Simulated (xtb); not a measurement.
Input for xtb:
```
$ xtb mol.xyz --gfn 2 --uhf 1 --vomega --json

# file mol.xyz
8

C      0.27236014    -1.00195734     0.56516932
C      1.19099687    -0.19044326    -0.01759859
N      0.51940717     0.85249222    -0.56329251
C     -0.75970702     0.68408123    -0.32290162
N     -0.96357796    -0.45087572     0.37351811
H      2.25307636    -0.28200407    -0.07977545
H     -1.53106846     1.35703366    -0.63791490
H     -1.83471236    -0.83642890     0.69809648
```

### Question
Estimate the vertical electron affinity (with the method's empirical shift) that GFN2-xTB run with xtb 6.7.1 returns for this input.

### Answer
0.65 eV

### Question
What vertical ionisation energy (with the method's empirical shift) does GFN2-xTB give?

### Answer
8.86 eV
